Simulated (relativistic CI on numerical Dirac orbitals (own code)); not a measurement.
Radial Dirac CI calculation of Rn IV.

Command:

```sh
python run_levels.py task.json out
```

Input:

```
atom Rn  Z=86  charge=3  electrons=83
nucleus A=222  rms_radius_fm=5.6915
hamiltonian dirac-coulomb  breit=on  qed=on  c_scale=1
orbitals kli  potential=per-configuration
slater_scale 1
correlation none
mixing on
grid step=0.0125 r_max=64.9
scf mixing=0.4 start=thomas-fermi max_iterations=20 tolerance=2e-08 node_fill=0.05
configurations
  [Xe] 4f14 5d10 6s2 6p3
  [Xe] 4f14 5d10 6s 6p4
  [Xe] 4f14 5d10 6s2 6p2 6d
end
```

Output:

```
SCF 1: [Xe] 4f14 5d10 6s2 6p3
 iter      energy (Ha)   residual   last orbital (Ha)
    1    -23597.674845   7.29e-01     -1.06346
    2    -23599.267719   2.54e-01     -1.24284
    3    -23599.598755   5.79e-02     -1.36924
    4    -23599.616607   1.44e-02     -1.39103
    5    -23599.618614   3.38e-03     -1.38599
    6    -23599.618189   3.11e-03     -1.38019
    7    -23599.618476   1.75e-04     -1.38213
    8    -23599.618501   8.44e-06     -1.38224
    9    -23599.618501   3.11e-06     -1.38225
   10    -23599.618500   2.67e-07     -1.38225
   11    -23599.618500   2.14e-08     -1.38225
   12    -23599.618500   5.86e-10     -1.38225
SCF 2: [Xe] 4f14 5d10 6s 6p4
 iter      energy (Ha)   residual   last orbital (Ha)
    1    -23597.004434   7.52e-01     -1.06346
    2    -23598.638914   2.59e-01     -1.24676
    3    -23598.974173   5.93e-02     -1.37178
    4    -23598.992672   1.45e-02     -1.39162
    5    -23598.994763   3.19e-03     -1.38497
    6    -23598.994439   2.90e-03     -1.37937
    7    -23598.994669   2.40e-04     -1.38121
    8    -23598.994699   1.14e-05     -1.38136
    9    -23598.994699   1.52e-06     -1.38138
   10    -23598.994699   2.07e-07     -1.38138
   11    -23598.994699   2.12e-08     -1.38138
   12    -23598.994699   5.19e-10     -1.38138
SCF 3: [Xe] 4f14 5d10 6s2 6p2 6d
 iter      energy (Ha)   residual   last orbital (Ha)
    1    -23597.025659   7.44e-01     -0.69481
    2    -23598.633429   2.57e-01     -0.76897
    3    -23598.967250   5.94e-02     -0.81108
    4    -23598.986657   1.37e-02     -0.81159
    5    -23598.988698   3.56e-03     -0.80442
    6    -23598.988327   2.60e-03     -0.80127
    7    -23598.988561   1.13e-04     -0.80212
    8    -23598.988589   9.64e-05     -0.80216
    9    -23598.988580   4.33e-06     -0.80214
   10    -23598.988580   4.82e-07     -0.80214
   11    -23598.988580   5.30e-08     -0.80214
   12    -23598.988580   2.15e-09     -0.80214
orbital energies (Ha): 5s -8.6384  5p1/2 -6.8388  5p3/2 -5.6518  5d3/2 -3.0687  5d5/2 -2.9077  6s -2.0143  6p1/2 -1.5540  6p3/2 -1.3822
configuration averages (Ha): Dirac-Coulomb, Breit, QED
  6s2 6p3                     -23599.618500   29.371369   20.394662
  6s 6p4                      -23598.994699   29.371445   20.392060
  6s2 6p2 6d                  -23598.988580   29.369829   20.394558
levels: no., configuration, term, J, E (cm-1), weight
   1 6s2 6p3                4S*  3/2              0.0  0.48
   2 6s2 6p3                2D*  3/2          30389.5  0.54
   3 6s2 6p3                2D*  5/2          39086.8  1.00
   4 6s2 6p3                2P*  1/2          50701.8  1.00
   5 6s2 6p3                2P*  3/2          81986.5  0.61
   6 6s2 6p2 6d             4F   3/2         115623.0  0.39
   7 6s 6p4                 4P   5/2         115641.5  0.47
   8 6s2 6p2 6d             4F   5/2         130536.5  0.32
   9 6s 6p4                 4P   3/2         137436.1  0.37
  10 6s 6p4                 4P   1/2         138192.5  0.49
  11 6s2 6p2 6d             2P   3/2         147726.9  0.47
  12 6s2 6p2 6d             2F   5/2         148652.9  0.51
  13 6s2 6p2 6d             4D   1/2         148838.8  0.73
  14 6s2 6p2 6d             4D   3/2         149901.6  0.46
lowest total energy -23550.031403 Ha
end: converged
```

Against the reference input this run has: start potential thomas-fermi, iteration limit 20. The reference run ends at -23550.031403 Ha with Breit and QED terms. The change (start potential thomas-fermi, iteration limit 20) leaves the energy and the levels as they were.

With so few configurations and no correlation, terms lie too far apart (by 10 to 50 % or more near neutrality), their order can be wrong, and levels of other configurations are missing.
